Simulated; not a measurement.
Q: The mean radii <r> (bohr) of the occupied orbitals of an atom or ion are listed with their occupations. Method: non-relativistic Kohn-Sham, PBE, spin-polarised, spherical densities, point nucleus; computed with a radial shooting solver on a logarithmic mesh with Libxc functionals.

| orbital | occ. | <r> |
|---|---|---|
| 1s up | 1 | 0.01623 |
| 1s down | 1 | 0.01623 |
| 2s up | 1 | 0.06619 |
| 2s down | 1 | 0.06632 |
| 2p up | 3 | 0.05559 |

Name the element and its charge. Open shells, if any, are filled with parallel spins first.

A: Z = 93, neptunium, charge +86: Np86+ in [He] 2s2 2p3. The 1s radius gives Z: for a bare nucleus <r> = 1.5/Z, 0.01613 bohr for Z = 93, and screening makes it slightly larger (0.01623 here). The occupations add up to 7, and the charge is Z minus that.

The calculation behind this took 0.06 s of wall time on one thread (processor not recorded).
